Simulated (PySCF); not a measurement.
Structure problem from calculated spectra and properties.

Elements present: C, H, N, O and Si. Monoisotopic mass: 125.0297 u.

- Triplet: lowest triplet excitation (Tamm–Dancoff): 4.28 eV [TDA CAM-B3LYP/def2-SVPD]
- Rotational structure: rotational constants A, B, C: 3.672, 0.946, 0.912 GHz [PBE0-D3(BJ)/def2-SVP]
- Polarisability: 89.8 au [CAM-B3LYP/def2-SVPD]
- UV, strongest line: among the 10 lowest singlet transitions: S2 at 7.07 eV (175 nm, f = 0.152) [TDDFT CAM-B3LYP/def2-SVPD]
- 13C NMR: chemical shifts (computed TMS as zero) by class: 140.0 (2 C), 127.1 (1 C), 20.9 (2 C) ppm [GIAO PBE0/pcSseg-1]
- Valence photoelectron: vertical ionisation energy: 9.44 eV [ΔSCF CAM-B3LYP/def2-SVPD]
- UV, first state: lowest singlet excitation: 6.79 eV (183 nm, f = 0.004) [TDDFT CAM-B3LYP/def2-SVPD]

Electronic properties: PySCF, gas phase, density fitting. Levels stand in brackets. The structure is a single PBE0-D3(BJ)/def2-SVP conformer in the gas phase; no vibrational or solvent corrections. NMR values are class means; diastereotopic atoms form classes of their own.

Question: Which formula fits the mass and the elements?

Answer: C5H7NOSi (calculated 125.0297). No other formula that holds each of these elements comes within 0.0003 u with a fitting electron parity and a possible valence count.

Question: Give a SMILES that accounts for the data.

Answer: Numbering: `[O:1]=[C:2]=[N:3][SiH:4]1[CH2:5][CH:6]=[CH:7][CH2:8]1`. Its formula, C5H7NOSi, gives 4 degrees of unsaturation: 1 ring and 3 π bonds in the structure found. 5 carbons fall into 3 classes; from least to most shielded: alkene CH carbon [C6/C7] (140.0 ppm, 2 C), isocyanate carbon [C2] (127.1 ppm), ring sp3 carbon bound to silicon [C5/C8] (20.9 ppm, 2 C). The first electron is taken from the HOMO, whose largest Löwdin shares are 0.34 on each of 2 atoms of one kind (alkene CH carbon) and 0.08 on each of 2 atoms of one kind (sp3 carbon bound to silicon). The optimised geometry has point group Cs and is an asymmetric top. Structure: 1-isocyanato-1-silacyclopent-3-ene, `O=C=N[SiH]1CC=CC1`. Computed isomers that give other values at the same levels: `O=CNC1=C[SiH2]C=C1` (rotational constant A: 4.119 GHz; this holds for the one conformer computed); `[SiH3]Oc1ccccn1` (13C chemical shifts (computed TMS as zero) by class: 168.2 (1 C), 153.2 (1 C), 145.2 (1 C), 121.2 (1 C), 115.6 (1 C) ppm); `[SiH3]Oc1ccncc1` (13C chemical shifts (computed TMS as zero) by class: 168.2 (1 C), 157.3 (2 C), 116.9 (2 C) ppm). The assignments are read from this structure; whether some other isomer fits the data as well wasn't checked.

Wall-clock times with 15 atoms in the input: PBE0/pcSseg-1 NMR shielding (3 runs), 17 to 25 s each; PBE0-D3(BJ)/def2-SVP geometry optimisation (2 runs), 1.9 to 3.2 min each; TDDFT CAM-B3LYP/def2-SVPD, 3.2 min. They ran on one thread of Arm Neoverse N1 (where recorded). The times give a sense of scale, and aren't a controlled comparison. Some hosts were shared, so the times are rough.
